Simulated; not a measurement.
Values are calculated unless marked as measured or tabulated.
All-electron atom: Fr IV in [Hg] 6p4 (the NIST ground configuration).

Level of theory: scalar-relativistic Kohn-Sham, r2SCAN, spin-unpolarised, spherical densities, finite nucleus; meta-GGA in the generalised Kohn-Sham scheme; Fermi nuclear charge, rms radius 5.6951 fm (a radial shooting solver on a logarithmic mesh with Libxc functionals).

Energy parts (Ry):
| part | energy |
|---|---|
| total | -48498.3320 |
| kinetic | 55792.1822 |
| electron-nucleus | -121609.5269 |
| Hartree | 18173.9539 |
| exchange-correlation | -854.9412 |

Orbitals (lengths in bohr, moments of r in powers of bohr; <r^-3> diverges for s and p1/2):
| orbital | occ. | eigenvalue (Ry) | <r^-3> | <r> | <1/r> | <r^4> |
|---|---|---|---|---|---|---|
| 1s | 2 | -7456.926 | - | 0.01480 | 111.3 | 2.627e-07 |
| 2s | 2 | -1368.373 | - | 0.06221 | 26.23 | 0.00003692 |
| 2p | 6 | -1157.249 | 37610 | 0.05719 | 22.50 | 0.00003198 |
| 3s | 2 | -340.0941 | - | 0.1604 | 9.713 | 0.001308 |
| 3p | 6 | -280.3560 | 8946 | 0.1634 | 8.648 | 0.001506 |
| 3d | 10 | -223.8135 | 1038 | 0.1484 | 8.063 | 0.001161 |
| 4s | 2 | -84.43899 | - | 0.3501 | 4.206 | 0.02738 |
| 4p | 6 | -64.80830 | 2274 | 0.3747 | 3.751 | 0.03721 |
| 4d | 10 | -43.39975 | 237.7 | 0.3912 | 3.381 | 0.04829 |
| 4f | 14 | -20.20248 | 51.01 | 0.3972 | 3.018 | 0.06433 |
| 5s | 2 | -18.62502 | - | 0.7518 | 1.832 | 0.5649 |
| 5p | 6 | -12.83374 | 481.1 | 0.8478 | 1.585 | 0.9438 |
| 5d | 10 | -6.36743 | 38.54 | 1.029 | 1.277 | 2.283 |
| 6s | 2 | -4.06623 | - | 1.719 | 0.7574 | 15.57 |
| 6p | 4 | -2.72828 | 74.58 | 2.069 | 0.6173 | 33.03 |

The highest occupied level is 6p at -37.120 eV. Summed over all electrons, <r^2> = 50.06 bohr^2, which gives a Langevin (diamagnetic) susceptibility term of -39.6 x 10^-6 cm^3/mol.

The calculation behind this needed 0.1 s of wall time on one thread (processor not recorded).
